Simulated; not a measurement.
Cn, configuration [Rn] 5f14 6d10 7s1 7p1 (a chosen configuration; the ground configuration is not known). All-electron calculation, Dirac Kohn-Sham, PBEsol, spin-unpolarised, spherical densities, finite nucleus; open shells are shared between the two j in proportion to 2j + 1; Fermi nuclear charge, rms radius 6.07 fm (estimated from 0.836 A^(1/3) + 0.57 fm). Program: a radial shooting solver on a logarithmic mesh with Libxc functionals.

Radial electron density D(r) = 4 pi r^2 rho(r):

r (bohr)   D(r) (e/bohr)
0.0004473          31.10
0.000626           45.51
0.000869           64.34
0.001216           89.12
0.001702           119.1
0.002381           151.8
0.003305           181.3
0.004625           201.0
0.006472           202.2
0.008985           186.4
0.01257            170.4
0.01759            181.0
0.02462            215.6
0.03418            224.0
0.04782            193.2
0.06692            203.4
0.0929             230.1
0.13               175.1
0.1819             171.2
0.2546             158.4
0.3534             81.95
0.4945             75.10
0.692              52.70
0.9606             27.95
1.344              15.34
1.881              7.061
2.632              2.461
3.654             0.6670
5.113             0.1733
7.155            0.04859
9.932           0.009416
13.9           0.0007546

D(r) has 5 maxima, at r = 0.00556, 0.0308, 0.0893, 0.210, 0.487 bohr, and minima at 0.0134, 0.0539, 0.154, 0.415 bohr, inside which lie 2.25, 10.52, 30.33, 63.63 electrons.

Run time: the calculation behind this took 0.3 s of wall time on one thread (processor not recorded).
